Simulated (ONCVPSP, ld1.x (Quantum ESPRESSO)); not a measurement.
## Hardness and transferability of assorted potentials

Generated with ld1.x 7.5 (TM, RRKJ, ultrasoft, PAW), atompaw 4.2 or ONCVPSP 4.0.1. The cutoff is in Ry: for ld1.x and atompaw files where the sum of valence levels is converged to 10 mRy in a Bessel basis, for ONCV files where the hardest occupied wave has 1 mHa per electron of residual kinetic energy. The error is the largest all-electron minus pseudo excitation energy over each file’s own four to seven test configurations (ionisations up to +4, promotions, holes and added fractions of an electron), all of which were solved. The labels leave out finer settings (local radius, basis sizes, second energies), which also bear on the numbers. Spin-polarised tests are not counted. The rows are a selection from randomly drawn settings: files with unsolved tests, undetermined cutoffs or missed reference levels are left out.

A true bound ghost makes a file unfit for plane-wave use even where its test errors are small: the radial tests pick states by their node count and pass the ghost by.

| element | potential | cutoff (Ry) | largest error (meV) | bound ghosts |
| --- | --- | --- | --- | --- |
| Cr | TM semilocal, BP86, scalar-relativistic, rc 1.95/3.40/1.55/3.60 (spdf), local p, core correction no, reference 3d5 4s0 4p0 | 90 | -1475 | none |
| Mo | TM, LDA (PZ), scalar-relativistic, rc 2.15/3.40/2.05 (spd), local s, core correction no, reference 4d5 5s1 5p0 | 40 | -445 | none |
| Te | ONCV, PBE, scalar-relativistic, rc 1.05/1.60/1.05 (spd), local d, core correction yes, reference 4s2 4p6 4d10 5s2 5p4, qcut 8.7/9/15.2, projectors 2/2/0 | 162 | -163 | none |
| I | ONCV, PBE, scalar-relativistic, rc 1.80/1.80 (sp), local smoothed, core correction yes, reference 5s2 5p5, qcut 3/4.5, projectors 1/2 | 88 | -130 | s, p |
| Pb | ultrasoft, PBE, scalar-relativistic, rc 2.35/2.80/2.35/2.65 (spdf), local smoothed, core correction yes, reference 5d10 6s2 6p2 | 21 | -72 | none |
| Pa | TM, PBE, scalar-relativistic, rc 2.65/3.90/4.20/1.45 (spdf), local s, core correction no, reference 5f2 6d1 7s1.5 7p0.5 | 100 | +371 | none |

Question: Fill in the row for Ce: ONCV, LDA (Perdew-Zunger), fully relativistic, rc 3.65/2.55/3.75/1.70 (spdf), local smoothed, core correction yes, reference 4f1 5p6 5d1 6s2, qcut 1.4/4.2/5/8.7, projectors 2/2/3/2.

Answer: cutoff 141 Ry, largest error +42 meV, bound ghosts: s.

Question: Fill in the row for Sn: TM, PBE, scalar-relativistic, rc 2.10/1.85/1.60/2.10 (spdf), local s, core correction no, reference 4d10 5s1.5 5p2.5.

Answer: cutoff 80 Ry, largest error +31 meV, bound ghosts: none.

Question: Fill in the row for Al: ultrasoft, revPBE, non-relativistic, rc 2.05/2.65/2.60 (spd), local smoothed, core correction yes, reference 3s1.75 3p1.25.

Answer: cutoff 6 Ry, largest error +24 meV, bound ghosts: none.

Cost: 9 timed runs behind this took 1.3 to 7.8 s of wall time each (median 2.8 s), on one thread (processor not recorded).
